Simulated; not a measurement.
Reactions of `C=C[Si](C)(N)O`.

Program: an electronic-structure code. Geometries: PBE0-D4/def2-TZVP. ΔE: electronic, gas phase. CCSD(T)/CBS is the MP2 limit (def2-TZVPP, def2-QZVPP) plus CCSD(T) − MP2 in def2-TZVPP, frozen cores. This one scheme is used for every species, atoms too. Functionals use def2-TZVPP. No spin–orbit coupling; open shells (•) take unrestricted orbitals. Spin–orbit coupling would lower the free atoms: a little for C, O, Si. For Br outer-core shells are correlated without core-valence functions, so the limit isn't a true one: a few kJ/mol of doubt a bond, and 10 to 20 or more in all where bonds break to atoms. Scalar relativity is left out up to krypton. One conformer a species, not always the lowest.

| reaction | CCSD(T)/CBS(def2) (kJ/mol) |
| --- | --- |
| `C=C[Si](C)(N)O` + H₂O → `C=C[Si](N)(O)O` + CH₄ | -117 |
| `C=C[Si](C)(N)O` → 3 C• + 9 H• + N• + O• + Si• | 5943 |
| `C=C[Si](C)(N)O` + `C=C([SiH3])OC` → `CO[Si](C)(N)O` + `C=CC(=C)[SiH3]` | -154 |
| `C=C[Si](C)(N)O` + `C[SiH2]O` → `C=C[SiH](C)O` + `C[SiH](N)O` | ? |
| `C=C[Si](C)(N)O` → propene + `N[Si]O` | 176 |
| `C=C[Si](C)(N)O` + H₂ → `C=C[SiH](C)O` + NH₃ | 48 |
| `C=C[Si](C)(N)O` + CH₃OH → `CO[Si](C)(N)O` + ethylene | ? |
| `C=C[Si](C)(N)O` + NH₃ → `C=C[Si](N)(N)O` + CH₄ | ? |
| `C=C[Si](C)(N)O` + `C1N[SiH2]1` → `C=C[SiH](C)O` + `N[SiH]1CN1` | 4 |
| `C=C[Si](C)(N)O` + HBr → `C[Si](N)(O)Br` + ethylene | -112 |

**Question.** Fill in the missing values. (An estimate is asked.)

**Answer.** The program gave: `C=C[Si](C)(N)O` + `C[SiH2]O` → `C=C[SiH](C)O` + `C[SiH](N)O`: -0.5 kJ/mol; `C=C[Si](C)(N)O` + CH₃OH → `CO[Si](C)(N)O` + ethylene: -113.9 kJ/mol; `C=C[Si](C)(N)O` + NH₃ → `C=C[Si](N)(N)O` + CH₄: -73.6 kJ/mol.

Largest T1 diagnostic: 0.014, for `N[Si]O`.

Wall times of runs on species here (2 to 15 atoms): PBE0-D4/def2-TZVPP single point (21 runs), 0.05 to 16 s each on 2 to 4 threads, plus one NVIDIA H100 GPU for 4 of the runs; PBE0-D4/def2-TZVP vibrational analysis (15 runs), 0.15 s to 5.1 min each on 2 to 4 threads. They ran on various AMD EPYC, Arm Neoverse and Intel Xeon processors (where recorded). Some hosts and some GPUs were shared, and the program was a development build.
